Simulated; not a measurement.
Species: Fm5+. Configuration: [Rn] 5f9. Calculated with a radial shooting solver on a logarithmic mesh with Libxc functionals: scalar-relativistic Kohn-Sham, SCAN, spin-polarised, spherical densities, finite nucleus; open shells are filled with parallel spins first (spin-orbit coupling, left out, can overturn this in heavy ions); meta-GGA in the generalised Kohn-Sham scheme; Fermi nuclear charge, rms radius 5.89 fm (estimated from 0.836 A^(1/3) + 0.57 fm).

Unscreened Slater integrals over Kohn-Sham orbitals (hartree). They are taken over the spin-up orbitals.

F0(5f,5f): 0.91763
F2(5f,5f): 0.46362
F4(5f,5f): 0.30577
F6(5f,5f): 0.22567
F0(5f,6p): 0.70208
F2(5f,6p): 0.30392
G2(5f,6p): 0.17839
G4(5f,6p): 0.13618
F0(5f,6s): 0.80434
G3(5f,6s): 0.23735
F0(6p,6p): 0.61338
F2(6p,6p): 0.33984
F0(6p,6s): 0.66538
G1(6p,6s): 0.41441
F0(6s,6s): 0.74221

Derived for the open shells (J is the average intra-shell exchange parameter used in DFT+U). 5f: F4/F2 = 0.660, F6/F2 = 0.487, J = (286 F2 + 195 F4 + 250 F6)/6435 = 0.03864 hartree.

Time and hardware: the run behind this took 0.34 s of wall time on one thread (processor not recorded).
